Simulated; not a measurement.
Species: No LXXIX. Configuration: [Ar] 3d6. Calculated with a radial shooting solver on a logarithmic mesh with Libxc functionals: non-relativistic Kohn-Sham, LDA (Slater exchange, Perdew-Wang correlation), spin-unpolarised, spherical densities, point nucleus; relativity is left out, which matters for an element this heavy.

Unscreened Slater integrals over Kohn-Sham orbitals (hartree).

integral,value
"F0(3d,3d)",7.6524
"F2(3d,3d)",3.9860
"F4(3d,3d)",2.5859
"F0(3d,3p)",6.9359
"F2(3d,3p)",3.2988
"G1(3d,3p)",3.3322
"G3(3d,3p)",2.2804
"F0(3d,3s)",6.6701
"G2(3d,3s)",2.3227
"F0(3d,2p)",9.5974
"F2(3d,2p)",3.1091
"G1(3d,2p)",3.0044
"G3(3d,2p)",1.7425
"F0(3p,3p)",6.5228
"F2(3p,3p)",3.2847
"F0(3p,3s)",6.3045
"G1(3p,3s)",3.9889
"F0(3p,2p)",8.5912
"F2(3p,2p)",2.2386
"G0(3p,2p)",0.86706
"G2(3p,2p)",0.97124
"F0(3s,3s)",6.1299
"F0(3s,2p)",8.0353
"G1(3s,2p)",0.83303
"F0(2p,2p)",17.579
"F2(2p,2p)",8.4493

Derived for the open shells (J is the average intra-shell exchange parameter used in DFT+U). 3d: Racah B = F2/49 - 5 F4/441 = 0.05203 hartree, C = 35 F4/441 = 0.2052 hartree, C/B = 3.94, F4/F2 = 0.649, J = (F2 + F4)/14 = 0.4694 hartree.

The calculation behind this needed 0.05 s of wall time on one thread (processor not recorded).
